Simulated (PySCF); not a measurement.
Isomers of C4H9BN2 side by side.

PySCF, wB97X-D/def2-SVPD, density fitting, gas phase; each molecule at its own PBE0-D3(BJ)/def2-SVP geometry, one conformer. Singlet excitations by full TDDFT with frozen cores, triplets by Tamm–Dancoff TDDFT and ionisation energies by ΔSCF, from the lowest of the holes tried. 

Torsions of the conformers computed, which needn't be the lowest (atom-mapped SMILES):
- `[CH:1]#[C:2][B:3]([NH2:4])[NH:5][CH2:6][CH3:7]`: C2–B3–N5–C6 -3°, B3–N5–C6–C7 -108°, H–N4–B3–C2 -2°, H–N4–B3–C2 -179°
- `[CH2:1]=[CH:2][B@H-:3]([C:4]#[N:5])[NH2+:6][CH3:7]`: C1–C2–B3–C4 120°, C2–B3–N6–C7 -179°
- `[CH2:1]=[C:2]([C:3]#[N:4])[CH2:5][BH2-:6][NH3+:7]`: C1–C2–C5–B6 -118°, C2–C5–B6–N7 -73°
- `[CH:1]#[C:2][B:3]([NH2:4])[N:5]([CH3:6])[CH3:7]`: C2–B3–N5–C6 -4°, H–N4–B3–C2 176°, H–N4–B3–C2 -1°
- `[CH3:1][C:2]#[C:3][B:4]([NH2:5])[NH:6][CH3:7]`: C3–B4–N6–C7 -1°, H–N5–B4–C3 1°, H–N5–B4–C3 180°

The conformers of `C=CB1NCCN1`, `C=CN1BNCC1` and `C=C[C@@H]1CNBN1` aren't listed.

Reference: `C#CB(N)NCC`, with HOMO energy -8.55 eV, LUMO energy 1.85 eV, lowest singlet excitation 5.92 eV, lowest triplet excitation 4.97 eV, mean polarisability 78.9 au and vertical ionisation energy 8.68 eV.

Changes against it:

```
             molecule  Δ electronic energy (kcal/mol)  Δ HOMO energy (eV)  Δ LUMO energy (eV)  Δ lowest singlet excitation (eV)  Δ lowest triplet excitation (eV)  Δ mean polarisability (au)  Δ vertical ionisation energy (eV)
C=C(C#N)C[BH2-][NH3+]                           +35.4               -0.63               -1.28                             -0.03                             -1.32                        +2.0                              +0.65
      C=C[C@@H]1CNBN1                            -8.6               +0.52               +0.09                             -0.11                             -0.43                        -2.3                              -0.49
         C#CB(N)N(C)C                            +8.2               +0.29               +0.02                              0.00                             -0.05                        +0.7                              -0.34
           CC#CB(N)NC                            -5.1               +0.19               +0.03                             -0.11                             -0.03                        +2.2                              -0.14
```

Rows whose labels were lost:

```tsv
row	Δ electronic energy (kcal/mol)	Δ HOMO energy (eV)	Δ LUMO energy (eV)	Δ lowest singlet excitation (eV)	Δ lowest triplet excitation (eV)	Δ mean polarisability (au)	Δ vertical ionisation energy (eV)
P	+27.2	-0.76	-0.62	+0.56	-0.47	-1.7	+0.88
Q	-15.5	+0.45	-0.38	-0.38	-0.83	-2.3	-0.40
R	-11.0	+1.01	+0.19	-0.13	-0.82	+0.4	-1.02
```

Q: Which row belongs to which of `C=C[B@H-](C#N)[NH2+]C`, `C=CB1NCCN1` and `C=CN1BNCC1`?

A: P = `C=C[B@H-](C#N)[NH2+]C`, Q = `C=CB1NCCN1` and R = `C=CN1BNCC1`. P and Q are told apart most clearly by the electronic energy (+27.2 against -15.5 kcal/mol); P and R are told apart most clearly by the electronic energy (+27.2 against -11.0 kcal/mol); Q and R are told apart most clearly by the vertical ionisation energy (-0.40 against -1.02 eV).

wB97X-D is run here without its empirical dispersion term; that term would change no orbital, density or response property at a fixed geometry.

Time and hardware: 8 timed runs behind this (TDDFT wB97X-D/def2-SVPD; inputs of 16 atoms) needed 39 s to 6.3 min of wall time each (median 2.4 min), on one thread of various AMD EPYC, Arm Neoverse and Intel Xeon processors. The hosts were shared, so the times are rough.
